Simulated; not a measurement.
A set of 12 reactions (group exchange), with CCSD(T)/CBS values in kJ/mol:

| reaction | ΔE |
| --- | --- |
| `B[O][GaH2]` + `C=C(O)Cl` → `O/C(Cl)=[CH]/[GaH2]` + `BO` | 37.7 |
| `C[SiH2][Te]B(O)O` + `CC` → `CC[Te]B(O)O` + `C[SiH3]` | 98.6 |
| `O[SiH2][GeH2][OH]` + `C=C(N)C#N` → `[NH2][GeH2][SiH2]O` + `C=C(O)C#N` | 36.0 |
| `[OH][Al]([OH])[SeH]` + CH₄ → `[CH3][Al]([OH])[SeH]` + H₂O | 129.5 |
| `N[B]([SiH3])[SbH2]` + `C=C` → `C=CB(N)[SiH3]` + `[SbH3]` | 6.0 |
| `[NH2][In]([SH])[O][SiH3]` + `C[NH][AlH][SH]` → `[SiH3]C[NH][AlH][SH]` + `[NH2][In]([OH])[SH]` | 121.6 |
| `C=C(O)B([SiH3])Cl` + `C1=CN1` → `[SiH3]C1=CN1` + `C=C(O)BCl` | -50.4 |
| `[SiH3]OC[TeH]` + `C=C=O` → `O=C=C[TeH]` + `CO[SiH3]` | -10.0 |
| `C[C](=O)[InH2]` + `BC` → `BCC(C)=O` + `[InH3]` | -6.6 |
| `[TeH][Al]1[CH2][O]1` + CH₄ → `[CH3][Al]1[CH2][O]1` + H₂Te | 117.9 |
| `[SeH][SnH3]` + CH₃NH₂ → `NC[SeH]` + `[SnH4]` | 126.7 |
| `C=C[SiH](O)[SiH](O)O` + `C/N=C/Cl` → `C=C[Si@H](O)[Si@@H](O)Cl` + `C/N=C/O` | -30.8 |

Gas-phase electronic energies from the program, PBE0-D4/def2-TZVP geometries. CCSD(T)/CBS is the MP2 limit (def2-TZVPP, def2-QZVPP) plus CCSD(T) − MP2 in def2-TZVPP, frozen cores. This one scheme is used for every species. Double bonds are as drawn, so ΔE can hold a change between cis and trans. DFT in def2-TZVPP. B3LYP here is the variant with VWN-RPA as its local correlation; programs differ in this. Elements past krypton have def2 core potentials. For Ga, Ge, In, Sb, Se, Sn, Te outer-core shells are correlated without core-valence functions, which leaves a few kJ/mol of doubt a bond. Scalar relativity is left out up to krypton. One conformer a species, not always the lowest.

Problem. Give the mean, mean absolute and largest difference (level minus CCSD(T)/CBS, kJ/mol) for: PBE-D4, r2SCAN-D4, PBE0-D4, B3LYP-D4, ωB97X-V, ωB97M-V, B2PLYP, r2SCAN, PBE0, HF/def2-TZVPP, HF/def2-QZVPP, MP2/def2-QZVPP, HF/CBS(def2), MP2/CBS(def2). (Best estimate.)

Solution. Computed: 
| level | mean | mean absolute | largest |
| --- | --- | --- | --- |
| PBE-D4 | -4.3 | 6.9 | -20.2 |
| r2SCAN-D4 | -1.6 | 4.1 | -10.2 |
| PBE0-D4 | -3.4 | 5.3 | -11.2 |
| B3LYP-D4 | -1.2 | 3.9 | -10.0 |
| ωB97X-V | -3.0 | 5.3 | -9.9 |
| ωB97M-V | -3.6 | 4.7 | -11.3 |
| B2PLYP | -0.3 | 4.8 | 10.3 |
| r2SCAN | -1.5 | 4.1 | -10.1 |
| PBE0 | -3.2 | 4.9 | -10.1 |
| HF/def2-TZVPP | 2.5 | 14.6 | 27.4 |
| HF/def2-QZVPP | 2.8 | 15.2 | 28.8 |
| MP2/def2-QZVPP | 0.6 | 2.9 | -8.2 |
| HF/CBS(def2) | 2.8 | 15.3 | 29.0 |
| MP2/CBS(def2) | 1.3 | 3.6 | -7.6 |

The largest T1 diagnostic in the set is 0.018, for `C[C](=O)[InH2]` (customary mark 0.02).

CCSD(T)/CBS is a level of theory with its own doubt, and the functionals carry their triple-zeta basis error, so these figures describe this set and don't rank the functionals.

Wall-clock times of runs on species here (3 to 15 atoms): PBE-D4/def2-TZVPP single point (47 runs), 0.25 to 10 s each on 2 to 4 threads, plus one NVIDIA H100 GPU for 4 of the runs; wB97X-V/def2-TZVPP single point (47 runs), 0.5 to 33 s each on 2 to 4 threads, plus one NVIDIA H100 GPU for 4 of the runs; wB97M-V/def2-TZVPP single point (47 runs), 0.55 to 43 s each on 2 to 4 threads, plus one NVIDIA H100 GPU for 4 of the runs; PBE0-D4/def2-TZVP vibrational analysis (37 runs), 0.8 s to 5.3 min each on 2 to 4 threads. They ran on various AMD EPYC, Arm Neoverse and Intel Xeon processors (where recorded). Some hosts and some GPUs were shared, and the program was a development build.
